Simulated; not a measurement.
Gas-phase electronic energies from the program, PBE0-D4/def2-TZVP geometries. CCSD(T)/CBS is the MP2 limit (def2-TZVPP, def2-QZVPP) plus CCSD(T) − MP2 in def2-TZVPP, frozen cores. DFT in def2-TZVPP. B3LYP here is the variant with VWN-RPA as its local correlation; programs differ in this. Each species was taken in one conformer, which may not be the lowest.

`CCOBS` + `[F][Al]1[SiH2]C[SiH2]1` → `CCOBF` + `[SH][Al]1[SiH2]C[SiH2]1`  (redistribution)

```tsv
level	ΔE (kJ/mol)
r2SCAN-D4	-13.1
PBE0-D4	-15.0
ωB97X-V	-10.5
B2PLYP	-9.5
B3LYP	-9.5
HF/def2-TZVPP	-22.2
CCSD(T)/def2-TZVPP	-12.6
SCS-MP2/def2-QZVPP	-7.8
```

(1) What does CCSD(T)/CBS give? (Best estimate.)

Largest T1 diagnostic among the species: 0.014.

## Answers

(1) The program gave: -9.3 kJ/mol. The listed levels differ from it by -3.8, -5.7, -1.2, -0.2, -0.2, -12.9, -3.3, 1.5 kJ/mol.

From PBE to PBE0 (25 % exact exchange), in def2-TZVPP and without D4, ΔE moves by −4.2 kJ/mol. In def2-TZVPP, CCSD(T) changes the Hartree–Fock value by +9.6 kJ/mol (the triples alone add +0.5 kJ/mol) and MP2 changes it by +12.3 kJ/mol.

CCSD(T)/CBS has its own doubt, a few kJ/mol and more with outer-core shells, so smaller differences from it don't rank the levels.

Wall-clock times of runs on species here (11 to 12 atoms): PBE0-D4/def2-TZVPP single point (4 runs), 2.1 to 4.1 s each; CCSD(T)/def2-TZVPP single point (4 runs), 2.2 to 3.1 min each. They ran on 4 threads of Arm Neoverse V1 or Arm Neoverse V2 (where recorded). Some hosts were shared, and the program was a development build.
